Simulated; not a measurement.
Values are calculated unless marked as measured or tabulated.
All-electron atom: the copernicium ion Cn8+ in [Rn] 5f14 6d(3/2: 3, 5/2: 1) (not the ground configuration).

Level of theory: Dirac Kohn-Sham, PBE, spin-unpolarised, spherical densities, finite nucleus; Fermi nuclear charge, rms radius 6.07 fm (estimated from 0.836 A^(1/3) + 0.57 fm) (a radial shooting solver on a logarithmic mesh with Libxc functionals).

Energy parts (hartree):
part                        energy
total                  -47340.2690
kinetic                 67560.6680
electron-nucleus      -130660.7632
Hartree                 16458.9205
exchange-correlation     -699.0943

Orbitals (lengths in bohr, moments of r in powers of bohr; r(90%) holds 90 % of the orbital's charge):
1s1/2: occ. 2; eigenvalue (hartree) -7035.658; r(90%) 0.0187; <1/r> 185.8; small-component weight 2.06e-01
2s1/2: occ. 2; eigenvalue (hartree) -1432.411; r(90%) 0.0652; <1/r> 49.81; small-component weight 5.08e-02
2p1/2: occ. 2; eigenvalue (hartree) -1397.117; r(90%) 0.0548; <1/r> 50.57; small-component weight 5.16e-02
2p3/2: occ. 4; eigenvalue (hartree) -998.7315; r(90%) 0.0728; <1/r> 28.75; small-component weight 3.89e-02
3s1/2: occ. 2; eigenvalue (hartree) -386.4680; r(90%) 0.159; <1/r> 17.44; small-component weight 1.79e-02
3p1/2: occ. 2; eigenvalue (hartree) -368.8149; r(90%) 0.151; <1/r> 17.52; small-component weight 1.80e-02
3p3/2: occ. 4; eigenvalue (hartree) -272.5547; r(90%) 0.184; <1/r> 11.72; small-component weight 1.42e-02
3d3/2: occ. 4; eigenvalue (hartree) -244.4829; r(90%) 0.163; <1/r> 11.62; small-component weight 1.41e-02
3d5/2: occ. 6; eigenvalue (hartree) -228.0299; r(90%) 0.171; <1/r> 10.76; small-component weight 1.33e-02
4s1/2: occ. 2; eigenvalue (hartree) -113.0804; r(90%) 0.329; <1/r> 7.410; small-component weight 6.96e-03
4p1/2: occ. 2; eigenvalue (hartree) -104.3692; r(90%) 0.326; <1/r> 7.348; small-component weight 6.89e-03
4p3/2: occ. 4; eigenvalue (hartree) -76.96759; r(90%) 0.386; <1/r> 5.376; small-component weight 5.44e-03
4d3/2: occ. 4; eigenvalue (hartree) -63.32584; r(90%) 0.383; <1/r> 5.208; small-component weight 5.21e-03
4d5/2: occ. 6; eigenvalue (hartree) -58.89834; r(90%) 0.399; <1/r> 4.901; small-component weight 4.91e-03
4f5/2: occ. 6; eigenvalue (hartree) -40.99506; r(90%) 0.381; <1/r> 4.687; small-component weight 4.55e-03
4f7/2: occ. 8; eigenvalue (hartree) -39.69337; r(90%) 0.388; <1/r> 4.572; small-component weight 4.43e-03
5s1/2: occ. 2; eigenvalue (hartree) -32.20038; r(90%) 0.639; <1/r> 3.419; small-component weight 2.63e-03
5p1/2: occ. 2; eigenvalue (hartree) -28.29611; r(90%) 0.654; <1/r> 3.322; small-component weight 2.53e-03
5p3/2: occ. 4; eigenvalue (hartree) -20.46185; r(90%) 0.773; <1/r> 2.558; small-component weight 1.94e-03
5d3/2: occ. 4; eigenvalue (hartree) -14.74964; r(90%) 0.832; <1/r> 2.355; small-component weight 1.70e-03
5d5/2: occ. 6; eigenvalue (hartree) -13.63885; r(90%) 0.869; <1/r> 2.229; small-component weight 1.58e-03
6s1/2: occ. 2; eigenvalue (hartree) -9.04211; r(90%) 1.29; <1/r> 1.531; small-component weight 7.95e-04
6p1/2: occ. 2; eigenvalue (hartree) -7.61700; r(90%) 1.38; <1/r> 1.428; small-component weight 7.07e-04
5f5/2: occ. 6; eigenvalue (hartree) -6.90485; r(90%) 1.05; <1/r> 1.863; small-component weight 1.15e-03
5f7/2: occ. 8; eigenvalue (hartree) -6.66955; r(90%) 1.07; <1/r> 1.816; small-component weight 1.11e-03
6p3/2: occ. 4; eigenvalue (hartree) -5.89648; r(90%) 1.65; <1/r> 1.122; small-component weight 5.02e-04
6d3/2: occ. 3; eigenvalue (hartree) -4.13177; r(90%) 1.97; <1/r> 0.9340; small-component weight 3.59e-04
6d5/2: occ. 1; eigenvalue (hartree) -3.94740; r(90%) 2.05; <1/r> 0.8900; small-component weight 3.33e-04

The highest occupied level is 6d5/2 at -107.41 eV. Summed over all electrons, <r^2> = 35.90 bohr^2, which gives a Langevin (diamagnetic) susceptibility term of -28.4 x 10^-6 cm^3/mol. The electron density at the nucleus is 3.499e+07 e/bohr^3. The density falls to 0.001 e/bohr^3 at r = 2.81 bohr.

The run behind this took 0.16 s (wall time) on one thread (processor not recorded).
